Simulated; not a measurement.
Results of a calculation; reference values are marked as such.
Fractional charge and spin in the 6p shell of radium: the spin-up occupation runs from 2 to 3 and the spin-down occupation from 2 to 3; the fullest corner is Ra+, [Hg] 7s(up 0.5, down 0.5) 6p(up 3, down 3). Level of theory: scalar-relativistic Kohn-Sham, BLYP, spin-polarised, spherical densities, finite nucleus; Fermi nuclear charge, rms radius of each element as measured or else 0.836 A^(1/3) + 0.57 fm (a radial shooting solver on a logarithmic mesh with Libxc functionals). Energy (eV) above the fullest corner. The planes named below are the two flat planes that join the four corners, with an edge along up + down = one added electron.

down \ up       2    2.25     2.5    2.75       3
2          63.458  53.290  43.755  34.847  26.557
2.25       53.290  43.799  34.932  26.681  19.038
2.5        43.755  34.932  26.723  19.120  12.113
2.75       34.847  26.681  19.120  12.153   5.771
3          26.557  19.038  12.113   5.771   0.000

Corners above the fullest one (they belong to Ra2+ and the next ion): (up 3, down 2) 26.557 eV, (up 2, down 3) 26.557 eV, (up 2, down 2) 63.458 eV. With half an added electron in each spin the energy lies 0.166 eV from the planes, and with half an added electron in spin up alone -1.252 eV. The planes are only a guide here: the flat-plane condition holds for ground states with one frontier orbital, while this shell lies below other occupied shells, so the corners above the fullest one are inner-hole states and not the ground states of those ions.

Time and hardware: 15 timed runs behind this took 0.4 to 0.44 s of wall time each (median 0.42 s), on one thread (processor not recorded).
